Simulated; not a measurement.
Trial structure: Al2(mu-F)2(OH)4 (intended: bonds 4 Al–F, 4 Al–O, 4 H–O), positions of F3 and O9 exchanged; pre-relaxed with GFN2-xTB. The geometry shown is the pre-relaxed one.

```xyz
12

Al     0.3063     0.5896    -1.2124
Al    -0.2581    -1.4817     1.1857
F      0.0186    -0.3911     2.4197
O      0.3722     1.8202     0.2798
H      1.0260     2.5245     0.2834
O     -0.7473     1.2791    -2.2615
H     -1.5048     1.3941    -2.8083
F      1.9290     0.6327    -1.5759
O     -0.1386    -0.7803    -0.3013
H      0.3704     1.3435     1.1203
O     -0.5998    -3.0321     1.6053
H     -0.7741    -3.8986     1.2652
```
Charge 0, spin multiplicity 1.

Describe the outcome of relaxing it with B3LYP (VWN5)/def2-SVP, restricted.

After 43 energy evaluations the energy has fallen by 0.337 eV and it keeps the bonding that the shown geometry already has, which is not the intended one. The end point (C1): minimum.

Final geometry:
```xyz
12

Al     0.1904     0.5492    -1.2473
Al    -0.2589    -1.4494     1.1341
F     -0.0961    -0.1376     2.2030
O      0.3734     1.6998     0.3472
H      1.2853     2.0320     0.3734
O     -1.1193     1.1086    -2.1901
H     -1.0366     1.7786    -2.8731
F      1.7655     0.8798    -1.7551
O     -0.0652    -0.9710    -0.4538
H      0.1985     1.2257     1.1977
O     -0.5572    -2.9397     1.8610
H     -0.6800    -3.7761     1.4031
```

Another start of this set ends 0.49 eV lower at this level (the intended structure, bonds 4 Al–F, 4 Al–O, 4 H–O; C2h). Bonds are judged by distance (1.2 times the sum of covalent radii, 1.32 for bridging hydrogen, 1.5 where pieces are held stiffly; atoms across a flat four-ring of two O, N, S or halogen bridges, and doubly bridged s-block atoms, are not joined).
